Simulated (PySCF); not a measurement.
Spectrum to structure. Method: TDDFT CAM-B3LYP/def2-SVPD, vertical, gas phase, core orbitals frozen in the response (PySCF 2.14.0, density-fitted response routines). Geometries: GFN2-xTB, one conformer each.

```csv
state,E (eV),f,"main configurations (H = HOMO, L = LUMO)"
S1,4.21,0.204,H→L (89%)
S2,4.61,0.089,H-1→L (86%)
S3,4.75,0.0024,H-2→L (96%)
S4,5.14,0.0045,H-3→L (91%)
S5,5.36,0.0008,"H→L+1 (54%), H→L+3 (26%), H→L+5 (9%)"
S6,5.71,0.0000,"H-1→L+1 (29%), H→L+4 (15%), H→L+1 (12%)"
S7,5.91,0.0001,"H-1→L+1 (53%), H→L+4 (10%), H→L+1 (10%)"
S8,6.09,0.103,"H→L+2 (70%), H-1→L+2 (17%)"
```

Orbital energies (eV): HOMO-3 -9.62, HOMO-2 -9.29, HOMO-1 -8.37, HOMO -7.77, LUMO -1.00, LUMO+1 0.88, LUMO+2 1.14.

Question: Which candidate is it?
A. `C=CC1=C[P@@H](=O)CC1`
B. `C1C(CCC1)P=C=O`
C. `c1(pc(sc1)C#C)C`
D. `C#CP(C)CC(C)=O`

Answer: C. Its S1 lies at 4.21 eV; the nearest of the others has S1 at 4.56 eV. S1 is HOMO→LUMO (89%). Löwdin shares by element: HOMO carbon 52% or more, phosphorus 21% (atoms not listed hold the other 26%); LUMO carbon 30% or more, phosphorus 28%, sulfur 16% (atoms not listed hold the other 26%). At the same level the other candidates give, for their lowest levels:
- `O=C=PC1CCCC1`: 2.68 eV (f 0.001); 4.77 eV (f 0.010); 6.14 eV (f 0.030); 6.29 eV (f 0.013); 6.49 eV (f 0.104); T1 2.34 eV; HOMO -7.66, LUMO -0.69 eV
- `C#CP(C)CC(C)=O`: 4.56 eV (f 0.001); 5.48 eV (f 0.021); 5.79 eV (f 0.003); 6.18 eV (f 0.058); 6.61 eV (f 0.029); T1 4.02 eV; HOMO -7.98, LUMO 0.42 eV
- `C=CC1=C[P@@H](=O)CC1`: 5.41 eV (f 0.325); 5.71 eV (f 0.136); 5.89 eV (f 0.198); 6.93 eV (f 0.012); 7.11 eV (f 0.001); T1 3.19 eV; HOMO -8.61, LUMO -0.61 eV
Triplets come from the Tamm–Dancoff approximation.

Timing: 4 timed runs behind this (TDDFT CAM-B3LYP/def2-SVPD; inputs of 13 to 17 atoms) took 62 s to 3.6 min of wall time each, on one thread of Arm Neoverse V1 or Arm Neoverse V2 (where recorded). Some hosts were shared with other jobs.
